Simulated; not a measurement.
Reaction (redistribution): `C[O][GeH]([F])[Cl]` + `B[SiH](C)S` → `C[O][Ge]([F])([SH])[Cl]` + `B[SiH2]C`

Isolated molecules relaxed with PBE0-D4/def2-TZVP; ΔE leaves out vibrations. CCSD(T)/CBS adds triple-zeta CCSD(T) − MP2 to the extrapolated MP2 energy (def2 sets, frozen cores). Functionals use def2-TZVPP. B3LYP here is the variant with VWN-RPA as its local correlation; programs differ in this. For Ge outer-core shells are correlated without core-valence functions, which leaves a few kJ/mol of doubt a bond. Scalar relativity is left out up to krypton. Each species was taken in one conformer, which may not be the lowest.

```json
{"level": "B3LYP-D4", "ΔE (kJ/mol)": "5.7"}
{"level": "PBE", "ΔE (kJ/mol)": "7.0"}
{"level": "SCS-MP2/def2-TZVPP", "ΔE (kJ/mol)": "6.3"}
{"level": "CCSD/CBS(def2)", "ΔE (kJ/mol)": "9.4"}
```

Problem. What does CCSD(T)/CBS give? (Best estimate.)

Solution. Computed: +8.4 kJ/mol. The listed levels differ from it by -2.7, -1.4, -2.1, 1.0 kJ/mol.

Largest T1 diagnostic among the species: 0.012.

CCSD(T)/CBS has its own doubt, a few kJ/mol and more with outer-core shells, so smaller differences from it don't rank the levels.

Wall-clock times of runs on species here: PBE0-D4/def2-TZVP vibrational analysis (3 runs), 82 s to 5.8 min each. They ran on 2 to 4 threads of various Arm Neoverse processors. Shared hosts; development build.
